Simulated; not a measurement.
Cost and result up the ladder for Mo(CO)6 (MoC₆O₆) (13 atoms). Charge 0, multiplicity 1. Geometry: PBE-D4/def2-SVP.

```xyz
13

Mo   -0.0002   -0.0010    0.0007
C     1.2975   -1.5580    0.3505
O     2.0288   -2.4340    0.5425
C    -1.2975    1.5539   -0.3582
O    -2.0280    2.4274   -0.5643
C    -1.2022   -0.6461    1.5401
O    -1.8796   -1.0032    2.4076
C     1.2007    0.6544   -1.5349
O     1.8761    1.0271   -2.3974
C    -1.0506   -1.1799   -1.3172
O    -1.6407   -1.8444   -2.0584
C     1.0517    1.1728    1.3220
O     1.6440    1.8309    2.0671
```

The program on 4 threads of Arm Neoverse V1 on a shared host. Times are rough, and most runs start from the orbitals of an earlier one. ωB97X-V/def2-TZVP serves as the yardstick here, not as an exact answer. Differences are given only for rows in sets of like size (and for xTB, whose basis is part of the method), since another set adds its own error. Binding counts from free atoms at the same level (Mo septet, C triplet, O triplet; other spins of the atoms weren't run), without zero-point energy or a counterpoise term.

In the def2 sets Mo takes a core potential, while STO-3G treats all electrons; there is no spin–orbit coupling. Correlated methods freeze 12 core orbitals; core or outer-core shells of Mo are correlated, in sets that lack core-valence functions. The rows differ in basis, and correlated rows in double-zeta sets carry the largest basis error.

Correlated methods converge slowly with the basis, most of all in double-zeta sets.

| level | functions | wall time | binding energy per atom (eV) | difference from ωB97X-V/def2-TZVP (eV) | remarks |
| --- | --- | --- | --- | --- | --- |
| HF/STO-3G | 87 | 2.8 s | 3.11 | – | – |
| PBE-D4/def2-SVP | 199 | 4.3 s | 6.45 | – | – |
| MP2/def2-SVP | 199 | 5.5 s | 6.07 | – | – |
| PBE0-D4/def2-SVP | 199 | 6.5 s | 6.03 | – | – |
| RPA@PBE/def2-SVP | 199 | 12 s | 5.41 | – | test for broken spin undecided |
| PBE-D4/def2-TZVP (with forces) | 412 | 12 s | 6.34 | 0.43 | – |
| r2SCAN-D4/def2-TZVP | 412 | 17 s | 5.97 | 0.06 | – |
| BHLYP-D4/def2-TZVP | 412 | 24 s | 5.42 | -0.49 | – |
| PBE0-D4/def2-TZVP (with forces) | 412 | 29 s | 5.94 | 0.03 | – |
| ωB97X-V/def2-TZVP | 412 | 40 s | 5.91 | 0.00 | – |
